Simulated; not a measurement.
Results of a calculation; reference values are marked as such.
Fr16+, configuration [Xe] 4f14 5d3 (the NIST ground configuration).

Code: a radial shooting solver on a logarithmic mesh with Libxc functionals. Model: non-relativistic Kohn-Sham, LDA (Slater exchange, Perdew-Wang correlation), spin-unpolarised, spherical densities, point nucleus; relativity is left out, which matters for an element this heavy.

Energy parts (eV):
| part | energy |
|---|---|
| total | -609175.05 |
| kinetic | 609009.63 |
| electron-nucleus | -1425019.63 |
| Hartree | 217086.49 |
| exchange-correlation | -10251.54 |

Orbitals (lengths in bohr, moments of r in powers of bohr; r(max) is where P^2 peaks):
orbital  occ.  eigenvalue (eV)      <r^2>   r(max)
1s          2        -89659.47  0.0004043  0.01155
2s          2        -15601.55   0.006236  0.06259
2p          6        -15076.47   0.004584  0.04846
3s          2        -4064.760    0.03793   0.1698
3p          6        -3810.599    0.03470   0.1593
3d         10        -3334.843    0.02640   0.1244
4s          2        -1198.854     0.1740   0.3731
4p          6        -1084.187     0.1756   0.3703
4d         10        -870.9763     0.1770   0.3588
4f         14        -577.9540     0.1737   0.3084
5s          2        -460.1886     0.7099   0.7690
5p          6        -415.5777     0.7655   0.7928
5d          3        -336.8022     0.9052   0.8488

The highest occupied level is 5d at -336.80 eV. For comparison, the ionisation energy in NIST's Atomic Spectra Database is 349 eV (theoretical). In exact Kohn-Sham theory the highest level is minus the ionisation energy, but local and semilocal functionals leave it too shallow, through self-interaction and a potential that decays too fast; potentials with the right tail come closer. Virial ratio -V/T = 2.00027. Summed over all electrons, <r^2> = 14.92 bohr^2, which gives a Langevin (diamagnetic) susceptibility term of -11.8 x 10^-6 cm^3/mol. The density falls to 0.001 e/bohr^3 at r = 1.97 bohr.

Beside tabulated values, note that spin-unpolarised runs miss the spin-polarisation part of the exchange energy of open shells.

Timing: the run behind this took 0.16 s on one thread (processor not recorded).
